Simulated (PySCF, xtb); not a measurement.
CH6FNOSi, SMILES CO[SiH](N)F. Other conformers were not sampled.

Harmonic wavenumbers (cm⁻¹) from GFN2-xTB (xtb) at its own minimum, in rising order: 60, 88, 131, 156, 218, 294, 311, 365, 670, 703, 727, 768, 859, 968, 1133, 1143, 1171, 1418, 1482, 1486, 1499, 2363, 2956, 2969, 2990, 3508, 3555.

Question: What does B3LYP-D3(BJ)/def2-SVP run with PySCF 2.14.0 give at its own minimum? (Estimate from the structure and the level; the computed values follow.)

Answer: 76, 83, 148, 207, 248, 313, 356, 394, 706, 755, 827, 895, 914, 970, 1157, 1179, 1216, 1473, 1479, 1480, 1527, 2282, 2999, 3074, 3107, 3592, 3691. Paired by order, the mean absolute difference is 50 cm⁻¹ and the zero-point energies are 48.6 and 50.2 kcal/mol.
